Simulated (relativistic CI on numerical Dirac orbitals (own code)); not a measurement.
# Sg36+: computed level list

These numbers are calculated, not measured: Dirac-Coulomb-Breit CI, KLI orbitals optimised for each configuration, a model potential for QED, unscaled Slater integrals (own radial code, finite nucleus).

Configurations in the expansion (outside the closed core [Kr] 4d10 4f14): 5s2 5p6 5d2, 5s2 5p6 5d 5f, 5s2 5p5 5d3, 5s2 5p6 5d 5g, 5s2 5p6 5d 6s, 5s2 5p5 5d2 5f, 5s 5p6 5d3, 5s2 5p6 5f 6s, 5s2 5p6 5d 6p, 5s2 5p5 5d2 5g, 5s 5p6 5d2 5f, 5s2 5p6 5f 5g, 5s2 5p6 6s 6p, 5s2 5p6 5d 6d, 5s2 5p5 5d2 6s, 5s 5p6 5d2 5g, 5s2 5p6 5g 6p, 5s2 5p6 5d 6f, 5s2 5p5 5d2 6p, 5s2 5p6 5d 7s, 5s2 5p6 5f2, 5s2 5p5 5f3, 5s2 5p6 5g2, 5s2 5p5 5f 5g2, 5s2 5p6 6s2, 5s2 5p5 5f 6s2, 5p6 5d4, 5p5 5d5, 5p5 5d4 5f, 5s2 5p6 5f 6p, 5s2 5p5 5f2 6p, 5s2 5p6 5g 6s, 5s2 5p5 5f 5g 6s, 5s2 5p6 6p2, 5s2 5p5 5f 6p2. Double excitations out of closed p, d and f shells are left out; levels of such configurations are missing from the list, as are those of other unlisted configurations, and high levels can miss mixing partners. These lack a partner that the ground configuration has and come out too high: 5s2 5p5 5d2 5g, 5s 5p6 5d2 5f, 5s2 5p5 5d2 6s, 5s 5p6 5d2 5g, 5s2 5p5 5d2 6p.

The lowest level is 5s2 5p6 5d2 3F_2, with 72 % of that term; Hund's rules for 5s2 5p6 5d2 give 3F with J = 2, in agreement.

| No. | Configuration | Term | J | E (eV) | % | Next component (%) | jj configuration (%) |
| --- | --- | --- | --- | --- | --- | --- | --- |
| 1 | 5s2 5p6 5d2 | 3F | 2 | 0.000 | 72 | 24 1D | 5d3/2^2 (99) |
| 2 | 5s2 5p6 5d2 | 3P | 0 | 6.838 | 68 | 31 1S | 5d3/2^2 (99) |
| 3 | 5s2 5p6 5d2 | 3F | 3 | 27.959 | 99 |  | 5d3/2 5d5/2 (99) |
| 4 | 5s2 5p6 5d2 | 3P | 2 | 30.967 | 50 | 28 1D | 5d3/2 5d5/2 (99) |
| 5 | 5s2 5p6 5d2 | 3P | 1 | 32.039 | 99 |  | 5d3/2 5d5/2 (99) |
| 6 | 5s2 5p6 5d2 | 1G | 4 | 32.195 | 72 | 27 3F | 5d3/2 5d5/2 (99) |
| 7 | 5s2 5p6 5d2 | 3F | 4 | 58.385 | 72 | 27 1G | 5d5/2^2 (99) |
| 8 | 5s2 5p6 5d2 | 1D | 2 | 60.786 | 47 | 46 3P | 5d5/2^2 (99) |
| 9 | 5s2 5p6 5d2 | 1S | 0 | 68.288 | 68 | 31 3P | 5d5/2^2 (99) |
| 10 | 5s2 5p5 5d3 | 3D° | 2 | 146.785 | 28 | 19 5F° | 5p3/2^3 5d3/2^3 (97) |
| 11 | 5s2 5p5 5d3 | 5D° | 1 | 148.609 | 27 | 22 3P° | 5p3/2^3 5d3/2^3 (93) |
| 12 | 5s2 5p5 5d3 | 5D° | 0 | 149.501 | 48 | 45 3P° | 5p3/2^3 5d3/2^3 (97) |
| 13 | 5s2 5p5 5d3 | 3F° | 3 | 150.827 | 25 | 17 3G° | 5p3/2^3 5d3/2^3 (98) |
| 14 | 5s2 5p5 5d3 | 5F° | 3 | 171.189 | 37 | 25 5D° | 5p3/2^3 5d3/2^2 5d5/2 (97) |
| 15 | 5s2 5p5 5d3 | 5S° | 2 | 173.125 | 29 | 22 3P° | 5p3/2^3 5d3/2^2 5d5/2 (97) |
| 16 | 5s2 5p5 5d3 | 5G° | 4 | 173.436 | 31 | 23 5F° | 5p3/2^3 5d3/2^2 5d5/2 (97) |
| 17 | 5s2 5p5 5d3 | 3F° | 2 | 175.190 | 37 | 37 5D° | 5p3/2^3 5d3/2^2 5d5/2 (96) |
| 18 | 5s2 5p5 5d3 | 5D° | 1 | 175.644 | 40 | 35 3D° | 5p3/2^3 5d3/2^2 5d5/2 (98) |
| 19 | 5s2 5p5 5d3 | 3G° | 5 | 176.451 | 32 | 31 3H° | 5p3/2^3 5d3/2^2 5d5/2 (97) |
| 20 | 5s2 5p5 5d3 | 3P° | 0 | 176.564 | 39 | 38 5D° | 5p3/2^3 5d3/2^2 5d5/2 (95) |
| 21 | 5s2 5p5 5d3 | 3G° | 3 | 176.774 | 44 | 25 3F° | 5p3/2^3 5d3/2^2 5d5/2 (97) |
| 22 | 5s2 5p5 5d3 | 3F° | 4 | 176.857 | 30 | 19 3H° | 5p3/2^3 5d3/2^2 5d5/2 (97) |
| 23 | 5s2 5p5 5d3 | 3H° | 6 | 177.127 | 43 | 25 3I° | 5p3/2^3 5d3/2^2 5d5/2 (99) |
| 24 | 5s2 5p5 5d3 | 3G° | 4 | 179.558 | 32 | 22 3F° | 5p3/2^3 5d3/2^2 5d5/2 (98) |
| 25 | 5s2 5p5 5d3 | 3D° | 2 | 179.976 | 32 | 24 1D° | 5p3/2^3 5d3/2^2 5d5/2 (97) |
| 26 | 5s2 5p5 5d3 | 3S° | 1 | 180.000 | 33 | 26 3P° | 5p3/2^3 5d3/2^2 5d5/2 (98) |
| 27 | 5s2 5p5 5d3 | 3G° | 3 | 180.486 | 26 | 21 3F° | 5p3/2^3 5d3/2^2 5d5/2 (96) |
| 28 | 5s2 5p5 5d3 | 3G° | 5 | 183.024 | 31 | 30 1H° | 5p3/2^3 5d3/2^2 5d5/2 (98) |
| 29 | 5s2 5p5 5d3 | 3F° | 4 | 185.173 | 36 | 22 5D° | 5p3/2^3 5d3/2^2 5d5/2 (96) |
| 30 | 5s2 5p5 5d3 | 3P° | 2 | 186.462 | 33 | 20 3D° | 5p3/2^3 5d3/2^2 5d5/2 (97) |
| 31 | 5s2 5p5 5d3 | 3G° | 3 | 187.287 | 52 | 19 1F° | 5p3/2^3 5d3/2^2 5d5/2 (77) |
| 32 | 5s2 5p5 5d3 | 3D° | 3 | 190.327 | 41 | 16 3F° | 5p3/2^3 5d3/2^2 5d5/2 (94) |
| 33 | 5s2 5p5 5d3 | 3F° | 2 | 191.367 | 42 | 18 1D° | 5p3/2^3 5d3/2^2 5d5/2 (79) |
| 34 | 5s2 5p5 5d3 | 3D° | 1 | 195.090 | 35 | 19 3P° | 5p3/2^3 5d3/2^2 5d5/2 (93) |
| 35 | 5s2 5p5 5d3 | 3D° | 1 | 197.294 | 40 | 23 1P° | 5p3/2^3 5d3/2^2 5d5/2 (72) |
| 36 | 5s2 5p5 5d3 | 5F° | 4 | 199.910 | 27 | 26 5D° | 5p3/2^3 5d3/2 5d5/2^2 (97) |
| 37 | 5s2 5p5 5d3 | 3D° | 2 | 201.629 | 30 | 22 3F° | 5p3/2^3 5d3/2 5d5/2^2 (97) |
| 38 | 5s2 5p5 5d3 | 5G° | 5 | 201.998 | 41 | 23 5F° | 5p3/2^3 5d3/2 5d5/2^2 (96) |
| 39 | 5s2 5p5 5d3 | 5G° | 6 | 203.707 | 50 | 25 3I° | 5p3/2^3 5d3/2 5d5/2^2 (98) |
| 40 | 5s2 5p5 5d3 | 5D° | 3 | 204.998 | 21 | 19 3G° | 5p3/2^3 5d3/2 5d5/2^2 (93) |
| 41 | 5s2 5p5 5d3 | 3D° | 2 | 205.039 | 33 | 11 3P° | 5p3/2^3 5d3/2 5d5/2^2 (93) |
| 42 | 5s2 5p5 5d3 | 3P° | 1 | 205.476 | 62 | 18 5D° | 5p3/2^3 5d3/2 5d5/2^2 (97) |
| 43 | 5s2 5p5 5d3 | 3G° | 4 | 205.691 | 34 | 19 3F° | 5p3/2^3 5d3/2 5d5/2^2 (95) |
| 44 | 5s2 5p5 5d3 | 3I° | 7 | 206.197 | 100 |  | 5p3/2^3 5d3/2 5d5/2^2 (100) |
| 45 | 5s2 5p5 5d3 | 3G° | 5 | 206.279 | 37 | 33 3H° | 5p3/2^3 5d3/2 5d5/2^2 (97) |
| 46 | 5s2 5p5 5d3 | 3D° | 3 | 206.869 | 51 | 15 3F° | 5p3/2^3 5d3/2 5d5/2^2 (92) |
| 47 | 5s2 5p5 5d3 | 3F° | 4 | 206.955 | 44 | 25 3G° | 5p3/2^3 5d3/2 5d5/2^2 (84) |
| 48 | 5s2 5p5 5d3 | 3G° | 5 | 208.656 | 58 | 18 1H° | 5p3/2^3 5d3/2 5d5/2^2 (91) |
| 49 | 5s2 5p5 5d3 | 3F° | 3 | 209.034 | 36 | 30 3D° | 5p3/2^3 5d3/2 5d5/2^2 (96) |
| 50 | 5s2 5p5 5d3 | 1G° | 4 | 209.695 | 38 | 21 3F° | 5p3/2^3 5d3/2 5d5/2^2 (96) |
| 51 | 5s2 5p5 5d3 | 3H° | 6 | 210.512 | 68 | 26 1I° | 5p3/2^3 5d3/2 5d5/2^2 (100) |
| 52 | 5s2 5p5 5d3 | 3D° | 1 | 210.581 | 57 | 15 1P° | 5p3/2^3 5d3/2 5d5/2^2 (99) |
| 53 | 5s2 5p5 5d3 | 3P° | 0 | 210.964 | 79 | 18 5D° | 5p3/2^3 5d3/2 5d5/2^2 (97) |
| 54 | 5s2 5p6 5d 5f | 3H° | 4 | 211.182 | 64 | 18 1G° | 5d3/2 5f5/2 (85) |
| 55 | 5s2 5p5 5d3 | 1D° | 2 | 212.301 | 40 | 38 3F° | 5p3/2^3 5d3/2 5d5/2^2 (97) |
| 56 | 5s2 5p5 5d3 | 3G° | 3 | 214.135 | 22 | 17 3F° | 5p3/2^3 5d3/2 5d5/2^2 (84) |
| 57 | 5s2 5p5 5d3 | 3F° | 4 | 215.584 | 46 | 32 3G° | 5p3/2^3 5d3/2 5d5/2^2 (90) |
| 58 | 5s2 5p5 5d3 | 3P° | 2 | 216.334 | 24 | 19 1D° | 5p3/2^3 5d3/2 5d5/2^2 (76) |
| 59 | 5s2 5p5 5d3 | 3G° | 5 | 217.272 | 39 | 33 1H° | 5p3/2^3 5d3/2 5d5/2^2 (86) |
| 60 | 5s2 5p5 5d3 | 3P° | 1 | 218.154 | 40 | 32 3D° | 5p3/2^3 5d3/2 5d5/2^2 (95) |
| 61 | 5s2 5p5 5d3 | 3F° | 3 | 219.809 | 37 | 29 1F° | 5p3/2^3 5d3/2 5d5/2^2 (90) |
| 62 | 5s2 5p6 5d 5f | 1D° | 2 | 220.081 | 24 | 19 5s2 5p5 5d3 3F° | 5d3/2 5f5/2 (50) |
| 63 | 5s2 5p5 5d3 | 3D° | 2 | 220.997 | 39 | 20 5s2 5p6 5d 5f 3F° | 5p3/2^3 5d3/2 5d5/2^2 (68) |
| 64 | 5s2 5p5 5d3 | 3D° | 2 | 221.591 | 42 | 19 1D° | 5p3/2^3 5d3/2 5d5/2^2 (93) |
| 65 | 5s2 5p5 5d3 | 3F° | 3 | 221.592 | 31 | 18 1F° | 5p3/2^3 5d3/2 5d5/2^2 (75) |
| 66 | 5s2 5p5 5d3 | 3P° | 1 | 222.844 | 39 | 31 3D° | 5p3/2^3 5d3/2 5d5/2^2 (75) |
| 67 | 5s2 5p6 5d 5f | 3H° | 4 | 223.622 | 27 | 16 5s2 5p5 5d3 1G° | 5p3/2^3 5d3/2 5d5/2^2 (43) |
| 68 | 5s2 5p5 5d3 | 3P° | 0 | 223.640 | 69 | 17 5s2 5p6 5d 5f 3P° | 5p3/2^3 5d3/2 5d5/2^2 (80) |
| 69 | 5s2 5p5 5d3 | 3D° | 2 | 227.316 | 34 | 22 5s2 5p6 5d 5f 3F° | 5p3/2^3 5d3/2 5d5/2^2 (72) |
| 70 | 5s2 5p5 5d3 | 3S° | 1 | 227.794 | 29 | 20 3D° | 5p3/2^3 5d3/2 5d5/2^2 (83) |

Energies count from the lowest computed level; ° marks odd parity. Filled j subshells are mostly left out of the jj labels.

The mean weight of the leading LS term, summed over parents, in these 70 levels is 44 %, and that of the leading jj configuration (from the same eigenvectors) 91 %, so jj coupling describes them better and the LS labels are nominal.

At this charge energies of transitions that change n are usually good to better than 1 %, and those within a shell (Δn = 0) to a few per cent. Terms inside the open d or f shell come out 10 to 20 % too wide with unscaled integrals.

LS names give the leading component of a level, which can be under half, so a name can repeat, a term be missing and a line seem to break the LS rules.

The run behind this took 14 s of wall time on one thread of Intel Xeon Platinum 8259CL (Skylake/Cascade Lake). The host was shared, so the time is rough.
